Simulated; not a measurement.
Reactions of `BN[SiH3]`.

Computed with an electronic-structure code on PBE0-D4/def2-TZVP structures; ΔE is electronic, products minus reactants. CCSD(T)/CBS is the MP2 limit (def2-TZVPP, def2-QZVPP) plus CCSD(T) − MP2 in def2-TZVPP, frozen cores. This one scheme is used for every species, atoms too. DFT in def2-TZVPP. B3LYP here is the variant with VWN-RPA as its local correlation; programs differ in this. No spin–orbit coupling; open shells (•) take unrestricted orbitals. def2 core potentials past Kr. Bonds to Br, Ge, In, Se, Sn, Te are less sure, by a few kJ/mol each and by 10 to 20 or more in all where they break to atoms, as the def2 sets lack core-valence functions. Scalar relativity is left out up to krypton. Each species was taken in one conformer, which may not be the lowest.

```json
{"reaction": "`BN[SiH3]` + H• → `B[N][SiH3]`• + H₂", "CCSD(T)/CBS(def2) (eV)": "0.13"}
{"reaction": "`BN[SiH3]` + `[NH2][GeH3]` → `B[NH][GeH3]` + `N[SiH3]`", "CCSD(T)/CBS(def2) (eV)": "-0.08"}
{"reaction": "`BN[SiH3]` + `[NH2][In]([OH])[SH]` → `[NH2][In]([SH])[O][SiH3]` + `BN`", "CCSD(T)/CBS(def2) (eV)": "-0.72"}
{"reaction": "`BN[SiH3]` + `[OH][In]([OH])[SH]` → `[OH][In]([SH])[O][SiH3]` + `BN`", "CCSD(T)/CBS(def2) (eV)": "?"}
{"reaction": "`BN[SiH3]` + `[SiH3]N[SiH3]` → `BN([SiH3])[SiH3]` + `N[SiH3]`", "CCSD(T)/CBS(def2) (eV)": "?"}
{"reaction": "`BN[SiH3]` + H₂Te → `B[TeH]` + `N[SiH3]`", "CCSD(T)/CBS(def2) (eV)": "0.61"}
{"reaction": "`BN[SiH3]` + `O[SiH](O)Br` → `O[SiH](Br)O[SiH3]` + `BN`", "CCSD(T)/CBS(def2) (eV)": "-0.69"}
{"reaction": "`BN[SiH3]` + `F[SiH2][SeH]` → `B[Se][SiH2]F` + `N[SiH3]`", "CCSD(T)/CBS(def2) (eV)": "0.56"}
{"reaction": "`BN[SiH3]` + `C[SiH](O)O` → `C[Si](O)(O)[SiH3]` + `BN`", "CCSD(T)/CBS(def2) (eV)": "0.57"}
{"reaction": "`BN[SiH3]` + `[OH][Sn]([F])([F])[F]` → `[F][Sn]([F])([F])[O][SiH3]` + `BN`", "CCSD(T)/CBS(def2) (eV)": "?"}
```

**Question.** Fill in the missing values. (An estimate is asked.)

**Answer.** Computed: `BN[SiH3]` + `[OH][In]([OH])[SH]` → `[OH][In]([SH])[O][SiH3]` + `BN`: -0.71 eV; `BN[SiH3]` + `[SiH3]N[SiH3]` → `BN([SiH3])[SiH3]` + `N[SiH3]`: +0.15 eV; `BN[SiH3]` + `[OH][Sn]([F])([F])[F]` → `[F][Sn]([F])([F])[O][SiH3]` + `BN`: -0.63 eV.

Largest T1 diagnostic: 0.026, for `B[N][SiH3]`•, so its coupled-cluster energy is less sure.

Wall times of runs on species here (2 to 13 atoms): PBE0-D4/def2-TZVPP single point (23 runs), 0.05 to 15 s each on 2 to 8 threads, plus one NVIDIA H100 GPU for one of the runs; CCSD(T)/def2-QZVPP single point (6 runs), 0.15 s to 7.5 min each on 2 to 4 threads, plus one NVIDIA H100 GPU for one of the runs; PBE0-D4/def2-TZVP relaxation (23 runs), 0.15 s to 4.5 min each on 2 to 8 threads, plus one NVIDIA H100 GPU for 2 of the runs; PBE0-D4/def2-TZVP vibrational analysis (20 runs), 0.15 s to 3.5 min each on 2 to 8 threads. They ran on various AMD EPYC, Arm Neoverse and Intel Xeon processors (where recorded). Some hosts and some GPUs were shared with other jobs. The program was a development build.
